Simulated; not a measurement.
Consider the hydrogenolysis of a B–Si bond: `CB(C)[SiH3]` + H₂ → `CBC` + SiH₄.

Gas-phase electronic energies from the program, PBE0-D4/def2-TZVP geometries. CCSD(T)/CBS is the MP2 limit (def2-TZVPP, def2-QZVPP) plus CCSD(T) − MP2 in def2-TZVPP, frozen cores. This one scheme is used for every species. DFT in def2-TZVPP. B3LYP here is the variant with VWN-RPA as its local correlation; programs differ in this.

`CB(C)[SiH3]`:

```xyz
13

C    -1.056   -0.731   -1.032
B    -0.182   -0.019    0.047
C    -0.840    0.621    1.309
Si    1.826    0.094   -0.246
H    -0.646   -0.744   -2.044
H    -1.083   -1.785   -0.708
H    -2.096   -0.395   -1.056
H    -0.240    0.557    2.220
H    -0.907    1.698    1.084
H    -1.859    0.282    1.512
H     2.100    1.189   -1.227
H     2.614    0.394    0.984
H     2.369   -1.161   -0.843
```

H₂:

```xyz
2

H    -0.212   -0.004   -0.307
H     0.212    0.004    0.307
```

`CBC`:

Z-matrix (Å, degrees):
```
C
B 1 1.558
H 1 1.093 2 113.7
H 1 1.102 2 105.5 3 114.6
H 1 1.092 2 115.1 3 -128.0
C 2 1.557 1 123.5 3 143.0
H 2 1.204 1 118.3 3 -36.9
H 6 1.102 2 105.4 1 -101.6
H 6 1.093 2 113.8 1 143.8
H 6 1.093 2 115.0 1 15.7
```

SiH₄:

Z-matrix (Å, degrees):
```
Si
H 1 1.485
H 1 1.485 2 109.5
H 1 1.485 2 109.5 3 -120.0
H 1 1.485 2 109.5 3 120.0
```

(1) Is it downhill or uphill in electronic energy at CCSD(T)/CBS, and by how much? (Best estimate.)

(2) What do these levels give: LDA (SPW92), B3LYP-D4, BHLYP-D4, BHLYP, CCSD(T)/def2-TZVPP, SCS-MP2/def2-QZVPP? (Best estimate.)

Largest T1 diagnostic among the species: 0.011.

Answers

(1) The calculation gave: Downhill: ΔE = -9.3 kcal/mol.

(2) The calculation gave: LDA (SPW92) -6.7, B3LYP-D4 -9.6, BHLYP-D4 -11.6, BHLYP -14.0, CCSD(T)/def2-TZVPP -10.0, SCS-MP2/def2-QZVPP -11.2 kcal/mol.

In def2-TZVPP, CCSD(T) changes the Hartree–Fock value by +7.5 kcal/mol (the triples alone add +1.3 kcal/mol) and MP2 changes it by +7.5 kcal/mol. From BLYP to BHLYP (50 % exact exchange), in def2-TZVPP and without D4, ΔE moves by −2.4 kcal/mol. Leaving LDA and LC-ωPBE aside and taking each functional with its dispersion term where it has one, the values, not all of them listed here, spread over 6.1 kcal/mol, from B2PLYP to revPBE-D4. LDA lies +1.4 kcal/mol from PBE without D4.

Wall-clock times of runs on species here (2 to 13 atoms): PBE-D4/def2-TZVPP single point (4 runs), 0.1 to 2.5 s each on 2 to 4 threads; PBE0-D4/def2-TZVPP single point (4 runs), 0.05 to 3 s each on 2 to 4 threads; B3LYP-D4/def2-TZVPP single point (4 runs), 0.1 to 4.4 s each on 2 to 4 threads; CCSD(T)/def2-QZVPP single point (2 runs), 0.15 to 12 s each on 2 threads; CCSD(T)/def2-TZVPP single point (4 runs), 0.1 to 86 s each on 2 to 4 threads; PBE0-D4/def2-TZVP vibrational analysis (4 runs), 0.15 s to 1.8 min each on 2 to 4 threads. The processor was Arm Neoverse V2 (where recorded). Some hosts were shared with other jobs. The program was a development build.
